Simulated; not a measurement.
A set of 12 reactions (ligand exchange), with CCSD(T)/CBS values in kJ/mol:

```
                                                                                      reaction      ΔE
                             `CCBC[SiH3]` + `C=C[Si](N)(O)F` → `C=C[Si](N)(F)O[SiH3]` + `CBCC`   -90.5
                                       `OC#C[CH2][GaH2]` + `[AsH3]` → `[GaH2][AsH2]` + `CC#CO`   -71.9
`C[SiH2]O[SiH2]F` + `[SH][Ti]([Cl])([Cl])[Cl]` → `C[SiH2][S][Ti]([Cl])([Cl])[Cl]` + `O[SiH2]F`    26.7
                         `OC(O)(Cl)[SiH2]Cl` + `O[SiH](O)S` → `O[SiH](O)S[SiH2]Cl` + `OC(O)Cl`   -86.7
                               `N[CH2][GaH2]` + `O[SiH](S)Cl` → `S[SiH](Cl)[O][GaH2]` + CH₃NH₂  -116.2
                     `F[SiH2][Si](F)(Cl)Cl` + `O[SiH2]O` → `O[SiH2]O[Si](F)(Cl)Cl` + `F[SiH3]`  -145.8
                                   `[CH3][Ga]([F])[TeH]` + H₂Se → `[CH3][Ga]([F])[SeH]` + H₂Te     8.2
                                                       `CCBC[SiH3]` + H₂S → `[SiH3]CBS` + `CC`   -93.6
                                    `C[O][Ga]([OH])[O]C` + NH₃ → `C[O][Ga]([NH2])[OH]` + CH₃OH    15.3
                  `[CH3][Al]([SiH3])[SH]` + `OC(F)(F)F` → `FC(F)(F)O[SiH3]` + `[CH3][AlH][SH]`   -75.5
                  `[O]=[Mo]([OH])([OH])([F])[Cl]` + H–F → `[O]=[Mo]([OH])([F])([F])[Cl]` + H₂O   -16.0
                      `[OH][AlH][O]B(F)Cl` + `OC(F)(F)F` → `FB(Cl)OC(F)(F)F` + `[OH][AlH][OH]`    43.7
```

Computed with an electronic-structure code on PBE0-D4/def2-TZVP structures; ΔE is electronic, products minus reactants. CCSD(T)/CBS is the MP2 limit (def2-TZVPP, def2-QZVPP) plus CCSD(T) − MP2 in def2-TZVPP, frozen cores. This one scheme is used for every species. DFT in def2-TZVPP. B3LYP here is the variant with VWN-RPA as its local correlation; programs differ in this. def2 core potentials past Kr. For As, Ga, Mo, Se, Te, Ti outer-core shells are correlated without core-valence functions, which leaves a few kJ/mol of doubt a bond. Scalar relativity is left out up to krypton. One conformer a species, not always the lowest.

Q: Give the mean, mean absolute and largest difference (level minus CCSD(T)/CBS, kJ/mol) for: r2SCAN-D4, ωB97X-V, ωB97M-V, B2PLYP, PBE, r2SCAN, PBE0, B3LYP, MP2/def2-TZVPP, SCS-MP2/def2-TZVPP, CCSD/def2-TZVPP, CCSD(T)/def2-TZVPP, HF/def2-QZVPP, MP2/CBS(def2). (An estimate is asked.)

A: Computed: 
| level | mean | mean absolute | largest |
| --- | --- | --- | --- |
| r2SCAN-D4 | -0.1 | 3.9 | -10.7 |
| ωB97X-V | -0.2 | 3.2 | -11.6 |
| ωB97M-V | -0.6 | 2.7 | -9.6 |
| B2PLYP | -1.1 | 4.1 | 10.7 |
| PBE | 5.2 | 9.6 | 34.0 |
| r2SCAN | 0.0 | 4.2 | -11.3 |
| PBE0 | 2.9 | 7.2 | 20.1 |
| B3LYP | 0.6 | 5.5 | 19.7 |
| MP2/def2-TZVPP | -2.1 | 3.9 | -8.0 |
| SCS-MP2/def2-TZVPP | -2.5 | 4.6 | -11.0 |
| CCSD/def2-TZVPP | -0.3 | 3.5 | 11.8 |
| CCSD(T)/def2-TZVPP | 0.2 | 2.3 | -5.5 |
| HF/def2-QZVPP | -6.6 | 16.1 | 40.3 |
| MP2/CBS(def2) | -2.3 | 3.4 | -9.7 |

The largest T1 diagnostic in the set is 0.026, for `[SH][Ti]([Cl])([Cl])[Cl]` (customary mark 0.02).

CCSD(T)/CBS is a level of theory with its own doubt, and the functionals carry their triple-zeta basis error, so these figures describe this set and don't rank the functionals.

Wall-clock times of runs on species here (2 to 16 atoms): PBE0-D4/def2-TZVPP single point (46 runs), 0.15 to 15 s each on 2 to 4 threads, plus one NVIDIA H100 GPU for 4 of the runs; wB97X-V/def2-TZVPP single point (46 runs), 0.4 to 27 s each on 2 to 4 threads, plus one NVIDIA H100 GPU for 4 of the runs; wB97M-V/def2-TZVPP single point (46 runs), 0.55 to 39 s each on 2 to 4 threads, plus one NVIDIA H100 GPU for 4 of the runs; CCSD(T)/def2-QZVPP single point (12 runs), 0.75 s to 4.8 min each on 2 to 4 threads, plus one NVIDIA H100 GPU for one of the runs; CCSD(T)/def2-TZVPP single point (46 runs), 0.25 s to 23 min each on 2 to 4 threads, plus one NVIDIA H100 GPU for 7 of the runs; PBE0-D4/def2-TZVP vibrational analysis (43 runs), 0.8 s to 5.3 min each on 2 to 4 threads, plus one NVIDIA H100 GPU for 4 of the runs. They ran on various AMD EPYC, Arm Neoverse and Intel Xeon processors (where recorded). Some hosts and some GPUs were shared, so the times are rough. The program was a development build.
